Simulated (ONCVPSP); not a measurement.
# Pseudopotential generation for lanthanum: ONCV, PBEsol, scalar-relativistic.

Input for ONCVPSP 4.0.1:

```
# ATOM AND REFERENCE CONFIGURATION
# atsym  z   nc   nv     iexc    psfile
  La 57.00    9    4  -116133      upf
#
#   n    l    f
    1    0    2.00
    2    0    2.00
    2    1    6.00
    3    0    2.00
    3    1    6.00
    3    2   10.00
    4    0    2.00
    4    1    6.00
    4    2   10.00
    5    0    2.00
    5    1    6.00
    5    2    1.00
    6    0    2.00
#
# PSEUDOPOTENTIAL AND OPTIMIZATION
# lmax
    3
#
#   l,   rc,      ep,       ncon, nbas, qcut
    0    2.55    0.00    3    7    4.00
    1    2.45    0.00    3    7    4.80
    2    3.20    0.00    4    8    5.00
    3    2.75    0.10    4    8    4.70
#
# LOCAL POTENTIAL
# lloc, lpopt,  rc(5),   dvloc0
    4    5    1.90   -1.00
#
# VANDERBILT-KLEINMAN-BYLANDER PROJECTORs
# l, nproj, debl
    0    2    0.40
    1    1    0.30
    2    1    2.50
    3    2    2.20
#
# MODEL CORE CHARGE
# icmod, fcfact, rcfact
    0    0.00    0.00
#
# LOG DERIVATIVE ANALYSIS
# epsh1, epsh2, depsh
   -3.00    5.00    0.02
#
# OUTPUT GRID
# rlmax, drl
    6.00    0.01
#
# TEST CONFIGURATIONS
# ncnf
    4
# nvcnf
#   n    l    f
    4
    5    0    2.00
    5    1    6.00
    5    2    1.00
    6    0    1.00
#
    4
    5    0    2.00
    5    1    6.00
    5    2    1.00
    6    0    0.00
#
    4
    5    0    2.00
    5    1    6.00
    5    2    0.00
    6    0    0.00
#
    5
    5    0    2.00
    5    1    6.00
    5    2    0.00
    6    0    1.00
    4    3    1.00
#
```

Command:

```bash
oncvpsp.x < La.dat > La.out
```

Resulting log (shortened: citation, most of the input echo, consistency checks and plot data are left out):

```
ONCVPSP  (Optimized Norm-Conservinng Vanderbilt PSeudopotential)
scalar-relativistic version 4.0.1

#   n    l    f        energy (Ha)
    1    0    2.00    -1.4234712E+03
    2    0    2.00    -2.2661390E+02
    2    1    6.00    -2.0313106E+02
    3    0    2.00    -4.8462312E+01
    3    1    6.00    -4.0964817E+01
    3    2   10.00    -3.0187043E+01
    4    0    2.00    -9.7797262E+00
    4    1    6.00    -7.3411762E+00
    4    2   10.00    -3.8134815E+00
    5    0    2.00    -1.4313161E+00
    5    1    6.00    -8.2316012E-01
    5    2    1.00    -1.1402178E-01
    6    0    2.00    -1.3616429E-01

Reference configufation results
  iterations    25
  all-electron total energy (Ha)   -8.49000440D+03

Begin loop to  construct optimized pseudo wave functions
and semi-local pseudopoentials for all angular momenta

Calculating optimized projector #   1

 for l=   0

    Fraction of norm inside rc  0.957817
    Optimizing pswf for qcut=   4.01 a_B^-1,  ecut=   8.03 Ha
    Residual kinetic energy error=  2.07D-05 Ha

    Energy error per electron        Cutoff
         Ha          eV             Ha
         0.01000     0.27211        2.05
         0.00100     0.02721        5.34
         0.00010     0.00272        7.02
         0.00001     0.00027       15.41

Calculating optimized projector #   2

 for l=   0

    Fraction of norm inside rc  0.075977
    Optimizing pswf for qcut=   4.01 a_B^-1,  ecut=   8.03 Ha
    Residual kinetic energy error=  3.44D-05 Ha

    Energy error per electron        Cutoff
         Ha          eV             Ha
         0.01000     0.27211        1.76
         0.00100     0.02721        5.20
         0.00010     0.00272        7.23
         0.00001     0.00027       13.59

Calculating optimized projector #   1

 for l=   1

    Fraction of norm inside rc  0.858547
    Optimizing pswf for qcut=   4.80 a_B^-1,  ecut=  11.52 Ha
    Residual kinetic energy error=  4.06D-06 Ha

    Energy error per electron        Cutoff
         Ha          eV             Ha
         0.01000     0.27211        3.58
         0.00100     0.02721        5.06
         0.00010     0.00272        8.52
         0.00001     0.00027       11.04

Calculating optimized projector #   1

 for l=   2

    Fraction of norm inside rc  0.638559
    Optimizing pswf for qcut=   5.00 a_B^-1,  ecut=  12.49 Ha
    Residual kinetic energy error=  6.01D-09 Ha

    Energy error per electron        Cutoff
         Ha          eV             Ha
         0.01000     0.27211        4.27
         0.00100     0.02721        6.07
         0.00010     0.00272        7.62
         0.00001     0.00027        8.96

WARNING wellstate: localized bound state found for n= 4 l= 3
WARNING this state with energy -0.16127529
WARNING will be used for the first projector

   Wellstate for l =  3  n =  7
     eigenvalue =   2.0387
     asymptotic potential =   2.5387
     half-point radius =  5.2254

Calculating optimized projector #   1

 for l=   3

    Fraction of norm inside rc  0.965852
    Optimizing pswf for qcut=   4.69 a_B^-1,  ecut=  11.02 Ha
    Residual kinetic energy error=  9.98D-03 Ha

    Energy error per electron        Cutoff
         Ha          eV             Ha
         0.01000     0.27211       11.66
         0.00100     0.02721       32.56
         0.00010     0.00272       39.77
         0.00001     0.00027       60.02

Calculating optimized projector #   2

 for l=   3

    Fraction of norm inside rc  0.215962
    Optimizing pswf for qcut=   4.69 a_B^-1,  ecut=  11.02 Ha
    Residual kinetic energy error=  1.76D-01 Ha

    Energy error per electron        Cutoff
         Ha          eV             Ha
         0.01000     0.27211       40.48
         0.00100     0.02721       47.22
         0.00010     0.00272       59.76
         0.00001     0.00027       89.64

Construct Vanderbilt / Kleinmman-Bylander projectors

B matrix Hermiticity error, ll=   0
   1   2    8.5656E-05

  Orthonormal projector coefficients  5.1109E+00  9.7811E-01

B matrix Hermiticity error, ll=   3
   1   2    1.9866E-04

  Orthonormal projector coefficients -5.3729E+00 -2.2305E+00

Pseudoatom total energy  -31.898844

Diagnostic tests using Vanderbilt-Kleinman-Bylander pseudopotentials
  1 or more projectors used as specified by nproj input data

   l    rcore       rmatch      e in        delta e   norm test  slope test

   0   2.5506367   2.6280795  -1.4313161   0.0000132   1.0001320   1.0001328
   0   2.5506367   2.6280795  -0.1361643   0.0000033   1.0000405   1.0000025

   1   2.4607116   2.5354241  -0.8231601   0.0000101   1.0000024   1.0000191

   2   3.2016354   3.2988440  -0.1140218  -0.0000001   1.0000001   1.0000021

   3   2.7569085   2.8406142  -0.1612753  -0.0000002   1.0001476   1.0001508
   3   2.7569085   2.8406142   2.0387247   0.0000007   1.0001021   1.0001021

 Testing for bound ghosts
   n   l    E NL Schr. Eq   E Basis Diag.   E Cutoff

   1   0       -1.431303       -1.431311     29.32
   2   0       -0.136161       -0.120658     29.32

   2   1       -0.823150       -0.823154     25.71

   3   2       -0.114022       -0.113498     25.17

   4   3       -0.161275       -0.161222     51.31

 Testing for highly-localized positive-energy ghosts
       l    <radius>/rc     E Basis Diag.   E Cutoff

       0        0.619949        1.520278     29.32  WARNING - GHOST(+)

Test configuration 0

   n   l     f        eae           eps        diff
   1   0  2.0000-1423.47120850
   2   0  2.0000 -226.61389633
   2   1  6.0000 -203.13106047
   3   0  2.0000  -48.46231154
   3   1  6.0000  -40.96481728
   3   2 10.0000  -30.18704293
   4   0  2.0000   -9.77972624
   4   1  6.0000   -7.34117624
   4   2 10.0000   -3.81348155
   5   0  2.0000   -1.43131611   -1.43130292    1.32D-05
   5   1  6.0000   -0.82316012   -0.82314999    1.01D-05
   5   2  1.0000   -0.11402178   -0.11402188   -9.87D-08
   6   0  2.0000   -0.13616429   -0.13616096    3.33D-06

    Total energies and differences
      AE_ref= -8.49000440D+03  AE_tst= -8.49000440D+03  dif=  0.00D+00
      PS_ref= -3.18988437D+01  PS_tst= -3.18988437D+01  dif= -1.42D-14
      PSP excitation error=  1.42D-14

Test configuration 1

   n   l     f        eae           eps        diff
   1   0  2.0000-1423.68818955
   2   0  2.0000 -226.83009666
   2   1  6.0000 -203.34729219
   3   0  2.0000  -48.67852976
   3   1  6.0000  -41.18103484
   3   2 10.0000  -30.40322640
   4   0  2.0000   -9.99566334
   4   1  6.0000   -7.55704826
   4   2 10.0000   -4.02918585
   5   0  2.0000   -1.64585206   -1.64634613   -4.94D-04
   5   1  6.0000   -1.03697154   -1.03697125    2.84D-07
   5   2  1.0000   -0.31344216   -0.31327894    1.63D-04
   6   0  1.0000   -0.30768502   -0.30773786   -5.28D-05

    Total energies and differences
      AE_ref= -8.49000440D+03  AE_tst= -8.48978392D+03  dif=  2.20D-01
      PS_ref= -3.18988437D+01  PS_tst= -3.16783083D+01  dif=  2.21D-01
      PSP excitation error= -5.47D-05

Test configuration 2

   n   l     f        eae           eps        diff
   1   0  2.0000-1423.94212535
   2   0  2.0000 -227.08295197
   2   1  6.0000 -203.60018336
   3   0  2.0000  -48.93130754
   3   1  6.0000  -41.43381071
   3   2 10.0000  -30.65597537
   4   0  2.0000  -10.24775846
   4   1  6.0000   -7.80901341
   4   2 10.0000   -4.28084273
   5   0  2.0000   -1.89461073   -1.89586102   -1.25D-03
   5   1  6.0000   -1.28345931   -1.28347140   -1.21D-05
   5   2  1.0000   -0.53877599   -0.53834855    4.27D-04

    Total energies and differences
      AE_ref= -8.49000440D+03  AE_tst= -8.48938526D+03  dif=  6.19D-01
      PS_ref= -3.18988437D+01  PS_tst= -3.12794773D+01  dif=  6.19D-01
      PSP excitation error= -2.29D-04

Test configuration 3

   n   l     f        eae           eps        diff
   1   0  2.0000-1424.33436387
   2   0  2.0000 -227.47919447
   2   1  6.0000 -203.99620033
   3   0  2.0000  -49.32533075
   3   1  6.0000  -41.82783096
   3   2 10.0000  -31.05055195
   4   0  2.0000  -10.63779778
   4   1  6.0000   -8.19867327
   4   2 10.0000   -4.66989787
   5   0  2.0000   -2.26795020   -2.26686592    1.08D-03
   5   1  6.0000   -1.64508459   -1.64398588    1.10D-03

    Total energies and differences
      AE_ref= -8.49000440D+03  AE_tst= -8.48869041D+03  dif=  1.31D+00
      PS_ref= -3.18988437D+01  PS_tst= -3.05850576D+01  dif=  1.31D+00
      PSP excitation error=  1.97D-04

Test configuration 4

   n   l     f        eae           eps        diff
   1   0  2.0000-1423.46019544
   2   0  2.0000 -226.58032150
   2   1  6.0000 -203.10124950
   3   0  2.0000  -48.39040292
   3   1  6.0000  -40.89376119
   3   2 10.0000  -30.11969297
   4   0  2.0000   -9.72814258
   4   1  6.0000   -7.29668072
   4   2 10.0000   -3.78300320
   5   0  2.0000   -1.52660430   -1.54692726   -2.03D-02
   5   1  6.0000   -0.94167684   -0.95288901   -1.12D-02
   6   0  1.0000   -0.28704955   -0.28585586    1.19D-03
   4   3  1.0000   -0.19546086   -0.28457879   -8.91D-02

    Total energies and differences
      AE_ref= -8.49000440D+03  AE_tst= -8.48977558D+03  dif=  2.29D-01
      PS_ref= -3.18988437D+01  PS_tst= -3.17193915D+01  dif=  1.79D-01
      PSP excitation error=  4.94D-02
```

The run took about 4.8 s on one core of a shared server CPU.
